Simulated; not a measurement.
`C[Si](C)(C)[Al]([F])[Cl]`. Total charge 0; spin multiplicity 1.

Cartesian coordinates in Å:
```
C -0.6119 0.6913 1.6313
Si 0.0376 -0.0230 0.0214
C 0.0469 -1.9012 0.1096
C 1.7870 0.5900 -0.2935
Al -1.4184 0.6970 -1.8148
F -1.1388 0.2425 -3.3775
Cl -3.1015 1.9261 -1.5369
H -0.6277 1.7833 1.6059
H -1.6287 0.3497 1.8381
H 0.0251 0.3816 2.4657
H 0.7125 -2.2315 0.9134
H -0.9487 -2.3016 0.3152
H 0.4026 -2.3433 -0.8239
H 1.8331 1.6810 -0.3296
H 2.1823 0.2039 -1.2359
H 2.4484 0.2540 0.5114
```

Problem. List the harmonic frequencies (cm⁻¹, unscaled) at PBE0-D4/def2-TZVP. (Estimate.)

Solution. The program gave: 5i, 57, 85, 145, 156, 168, 172, 179, 194, 214, 220, 241, 338, 543, 627, 683, 700, 703, 745, 751, 833, 858, 861, 873, 1270, 1272, 1282, 1439, 1443, 1445, 1452, 1454, 1463, 3041, 3041, 3043, 3121, 3121, 3124, 3135, 3136, 3136.

Wall times of runs on this molecule (16 atoms): PBE0-D4/def2-TZVP relaxation, 28 s; PBE0-D4/def2-TZVP vibrational analysis, 2.3 min. They ran on one NVIDIA H100 GPU, with 2 threads (processor not recorded). Some GPUs were shared, and the program was a development build.
